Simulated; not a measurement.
Reactions of Ge$_{2}$H$_{12}$Si$_{3}$, SMILES `[SiH3][SiH2][GeH2][SiH2][GeH3]`.

Calculated with an electronic-structure code (gas phase, PBE0-D4/def2-TZVP geometries, no zero-point term in ΔE). CBS: MP2 limit from def2 TZ/QZ plus the TZ coupled-cluster correction, frozen cores. This one scheme is used for every species. DFT in def2-TZVPP. B3LYP here is the variant with VWN-RPA as its local correlation; programs differ in this. For Ga, Ge outer-core shells are correlated without core-valence functions, which leaves a few kJ/mol of doubt a bond. Scalar relativity is left out up to krypton. One conformer a species, not always the lowest.

```tsv
reaction	B3LYP-D4 (kcal/mol)	HF/CBS(def2) (kcal/mol)	CCSD(T)/CBS(def2) (kcal/mol)
`[SiH3][SiH2][GeH2][SiH2][GeH3]` + NH₃ → `N[SiH2][GeH3]` + `[SiH3][SiH2][GeH3]`	-1.3	-9.1	-0.7
`[SiH3][SiH2][GeH2][SiH2][GeH3]` + `[SiH3][SiH2][SiH2][SiH2][GeH2][SiH3]` → `[SiH3][SiH2][SiH2][SiH2][SiH2][SiH3]` + `[SiH3][GeH2][GeH2][SiH2][GeH3]`	0.1	-0.5	0.4
`[SiH3][SiH2][GeH2][SiH2][GeH3]` + `[SiH3][SiH2][SiH2][GeH2][SiH2][GeH3]` → `[SiH3][SiH2][SiH2][GeH2][SiH2][SiH3]` + `[GeH3][SiH2][GeH2][SiH2][GeH3]`	-0.1	0.2	-0.1
`[SiH3][SiH2][GeH2][SiH2][GeH3]` + `[SiH3][SiH2][GaH2]` → `[SiH3][SiH2][SiH2][GeH2][SiH2][SiH3]` + `[GaH2][GeH3]`	-1.5	0.1	-0.9
`[SiH3][SiH2][GeH2][SiH2][GeH3]` + `CB(C)[SiH3]` → `C[B](C)[GeH3]` + `[SiH3][SiH2][GeH2][SiH2][SiH3]`	0.8	1.0	0.2
`[SiH3][SiH2][GeH2][SiH2][GeH3]` + `B[NH][AlH2]` → `[BH2][GeH2][SiH2][SiH3]` + `[AlH2][NH][SiH2][GeH3]`	28.7	24.0	27.3
`[SiH3][SiH2][GeH2][SiH2][GeH3]` + `O[SiH3]` → `[SiH3][SiH2][GeH3]` + `O[SiH2][SiH2][GeH3]`	6.9	4.7	7.6
`[SiH3][SiH2][GeH2][SiH2][GeH3]` + `C[CH2][GeH2][SiH3]` → `[SiH3][GeH2][GeH2][SiH2][GeH3]` + `CC[SiH2][SiH3]`	-6.1	-6.6	-5.2
`[SiH3][SiH2][GeH2][SiH2][GeH3]` + `Cl[SiH2][GeH3]` → `[SiH3][SiH2]Cl` + `[GeH3][SiH2][GeH2][SiH2][GeH3]`	0.0	-0.1	-0.2
`[SiH3][SiH2][GeH2][SiH2][GeH3]` + `F[SiH2][GeH2][SiH3]` → `[SiH3][GeH2][SiH2][SiH2][GeH3]` + `[F][GeH2][SiH2][SiH3]`	19.2	20.0	20.9
```

Largest T1 diagnostic: 0.014, for `[SiH3][SiH2][SiH2][SiH2][SiH2][SiH3]`.

Wall times of runs on species here (4 to 20 atoms): PBE0-D4/def2-TZVPP single point (27 runs), 0.46 to 7 s each on 2 to 6 threads, plus one NVIDIA H100 GPU for 10 of the runs; B3LYP-D4/def2-TZVPP single point (27 runs), 0.83 to 9.5 s each on 2 to 6 threads, plus one NVIDIA H100 GPU for 10 of the runs; CCSD(T)/def2-TZVPP single point (27 runs), 1.6 s to 4.6 min each on 2 to 6 threads, plus one NVIDIA H100 GPU for 10 of the runs; PBE0-D4/def2-TZVP vibrational analysis (13 runs), 7.5 s to 3.2 min each on 2 to 4 threads. They ran on various AMD EPYC, Arm Neoverse and Intel Xeon processors (where recorded). Some hosts and some GPUs were shared, and the program was a development build.
